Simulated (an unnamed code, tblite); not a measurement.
Cost and result up the ladder for Ga10P11H28⁺, a nanocrystal cut from wurtzite GaP (hydrogen-capped) (49 atoms). The state is a singlet with charge 1. Geometry: PBE-D4/def2-SVP.

```
atom    x (Å)    y (Å)    z (Å)
  P1  -3.3227   2.8607  -1.1950
 Ga2  -1.4190   3.1765   0.3841
  P3  -2.3738  -0.2082   3.1248
 Ga4  -0.5481  -0.2617   4.8174
  P5  -3.6370  -0.7377  -0.5928
 Ga6  -3.7084   0.8398  -2.4067
 Ga7  -1.7289  -0.7032   0.9002
  P8  -0.3299   1.0425   0.2285
  P9   1.2432  -0.6778   3.2334
Ga10   1.5844   1.1242   1.7067
 P11  -1.5338   0.5387  -3.3884
Ga12   0.4093   0.5956  -1.9418
 P13   1.8695   2.3697  -2.5163
 P14   3.4535   0.6663   0.2956
Ga15   3.9835   2.4977  -1.2064
 P16  -0.6267  -2.7607   0.7072
Ga17   1.1380  -2.8694   2.3395
Ga18  -0.2874  -3.1603  -1.6609
 P19   1.4427  -1.5037  -2.0425
 P20   3.0823  -3.0453   0.9265
Ga21   3.5077  -1.4287  -0.8095
 H22  -4.5801   3.1440  -0.5751
 H23  -3.3583   3.8819  -2.1958
 H24  -2.1304   3.2964   1.7835
 H25  -0.5354   4.2648  -0.3324
 H26  -3.0470   1.0504   3.0539
 H27  -3.4797  -1.0499   3.4580
 H28  -0.4551   1.2181   5.3345
 H29  -0.8521  -1.5764   5.6239
 H30  -4.8414  -0.5436   0.1533
 H31  -3.8699  -2.0565  -1.0866
 H32  -4.9257   0.7113  -3.3809
 H33   2.4233  -0.6841   4.0459
 H34   1.6659   2.5303   2.4117
 H35  -1.4123   1.5371  -4.4048
 H36  -1.5257  -0.6345  -4.2013
 H37   1.0772   3.5561  -2.4339
 H38   2.0804   2.3232  -3.9291
 H39   4.5724   0.6229   1.1896
 H40   3.8754   3.8578  -0.4289
 H41   5.0705   2.0314  -2.2418
 H42  -1.5952  -3.7223   1.1407
 H43   0.9850  -4.0663   3.3419
 H44  -1.5870  -2.5611  -2.3651
 H45   0.2721  -4.6078  -1.9015
 H46   1.8321  -1.6401  -3.4139
 H47   4.2374  -3.1105   1.7660
 H48   3.1393  -4.3602   0.3674
 H49   4.7661  -1.7675  -1.6827
```

The unnamed code on 4 threads of AMD EPYC 7R13 on a shared host and a share (37 GiB) of an NVIDIA H100 80GB HBM3; xTB runs through tblite. Times are rough, summed over both states, and most runs start from the orbitals of an earlier one. PBE0-D4/def2-SVP serves as the yardstick here, not as an exact answer. The other state is a triplet.

The xTB rows come from tblite. Single mean-field runs in def2-SVP are fitted with def2-universal-jkfit. HOMO above LUMO, or a gap near zero within one spin, warns that the state may not be the lowest or that an electron is smeared out.

xTB has no spin-polarisation term.

```json
{"level": "GFN2-xTB", "functions": "217", "wall time": "–", "vertical triplet (eV)": "3.74", "difference from PBE0-D4/def2-SVP (eV)": "-1.02", "remarks": "–"}
{"level": "GFN1-xTB", "functions": "245", "wall time": "–", "vertical triplet (eV)": "3.96", "difference from PBE0-D4/def2-SVP (eV)": "-0.80", "remarks": "–"}
{"level": "PBE-D4/def2-SVP", "functions": "658", "wall time": "15 s", "vertical triplet (eV)": "3.98", "difference from PBE0-D4/def2-SVP (eV)": "-0.78", "remarks": "gap within one spin near zero (triplet)"}
{"level": "PBE0-D4/def2-SVP (with forces)", "functions": "658", "wall time": "36 s", "vertical triplet (eV)": "4.76", "difference from PBE0-D4/def2-SVP (eV)": "0.00", "remarks": "–"}
```
